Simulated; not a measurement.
Reactions of C4H8O2Si (`C#C[SiH](OC)OC`).

Computed with an electronic-structure code on PBE0-D4/def2-TZVP structures; ΔE is electronic, products minus reactants. CCSD(T)/CBS adds triple-zeta CCSD(T) − MP2 to the extrapolated MP2 energy (def2 sets, frozen cores). This one scheme is used for every species. def2 core potentials past Kr. For Br, In outer-core shells are correlated without core-valence functions, which leaves a few kJ/mol of doubt a bond. Scalar relativity is left out up to krypton. One conformer a species, not always the lowest.

(1) Order these by ΔE at CCSD(T)/CBS, lowest first. (An estimate is asked.)
A. `C#C[SiH](OC)OC` + `CC(C)F` → `C#C[SiH](C)OC` + `COC(C)F`
B. `C#C[SiH](OC)OC` + `F[SiH]([SiH3])Cl` → `CO[SiH](F)OC` + `C#C[SiH]([SiH3])Cl`
C. `C#C[SiH](OC)OC` + `N=CCl` → `C#C[SiH](Cl)OC` + `COC=N`
D. `C#C[SiH](OC)OC` + `N#[C][In]([F])[Cl]` → `CO[SiH](C#N)OC` + `C#[C][In]([F])[Cl]`
E. `C#C[SiH](OC)OC` + `O[SiH2]S[SiH2]F` → `C#C[SiH](F)OC` + `CO[SiH2]S[SiH2]O`
F. `C#C[SiH](OC)OC` + `C=C(O)Br` → `CO[SiH](Br)OC` + `C#CC(=C)O`
G. `C#C[SiH](OC)OC` + `CC=N` → `C#C/N=C\C` + `CO[SiH2]OC`
H. `C#C[SiH](OC)OC` + `CBCC` → `CO[SiH2]OC` + `C#CCBCC`

Largest T1 diagnostic: 0.016, for `N#[C][In]([F])[Cl]`.

## Answers

(1) F (-26.4 kcal/mol), C (-11.1 kcal/mol), B (-5.4 kcal/mol), E (-3.5 kcal/mol), D (-0.3 kcal/mol), H (+16.0 kcal/mol), G (+21.3 kcal/mol), A (+24.2 kcal/mol).

Wall times of runs on species here: PBE0-D4/def2-TZVP vibrational analysis (17 runs), 28 s to 3.9 min each. They ran on 2 to 4 threads of various Arm Neoverse and Intel Xeon processors (where recorded), plus one NVIDIA H100 GPU for one of the runs. Some shared hosts and GPUs; development build.
